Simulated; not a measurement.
`C[S][AlH][OH]` + `BC(F)BC` → `[BH2][AlH][S]C` + `CBC(O)F`  (redistribution)

Program: an electronic-structure code. Geometries: PBE0-D4/def2-TZVP. ΔE: electronic, gas phase. CBS: MP2 limit from def2 TZ/QZ plus the TZ coupled-cluster correction, frozen cores. Functionals use def2-TZVPP. B3LYP here is the variant with VWN-RPA as its local correlation; programs differ in this. Each species was taken in one conformer, which may not be the lowest.

Q: Is it downhill or uphill in electronic energy at CCSD(T)/CBS, and by how much? (Best estimate.)

A: The calculation gave: Uphill: ΔE = +59.8 kcal/mol.

Q: What do these levels give: PBE-D4, PBE0-D4, B3LYP-D4, r2SCAN, HF/def2-TZVPP, SCS-MP2/def2-TZVPP, CCSD/def2-TZVPP, CCSD(T)/def2-TZVPP, SCS-MP2/def2-QZVPP, HF/CBS(def2), MP2/CBS(def2), CCSD/CBS(def2)? (Estimate.)

A: Computed: PBE-D4 56.8, PBE0-D4 57.6, B3LYP-D4 59.2, r2SCAN 60.4, HF/def2-TZVPP 57.1, SCS-MP2/def2-TZVPP 60.2, CCSD/def2-TZVPP 58.4, CCSD(T)/def2-TZVPP 58.4, SCS-MP2/def2-QZVPP 61.1, HF/CBS(def2) 57.5, MP2/CBS(def2) 63.7, CCSD/CBS(def2) 59.7 kcal/mol.

Largest T1 diagnostic among the species: 0.012.

From PBE to PBE0 (25 % exact exchange), in def2-TZVPP and without D4, ΔE moves by +0.9 kcal/mol. In def2-TZVPP, CCSD(T) changes the Hartree–Fock value by +1.3 kcal/mol (the triples alone add +0.1 kcal/mol) and MP2 changes it by +5.3 kcal/mol.

Wall times of runs on species here (9 to 12 atoms): PBE-D4/def2-TZVPP single point (4 runs), 1.9 to 4 s each on 2 to 4 threads; PBE0-D4/def2-TZVP vibrational analysis (2 runs), 2.5 to 3.2 min each on 2 threads. They ran on Arm Neoverse V1 or Intel Xeon Platinum 8259CL. The hosts were shared, and the program was a development build.
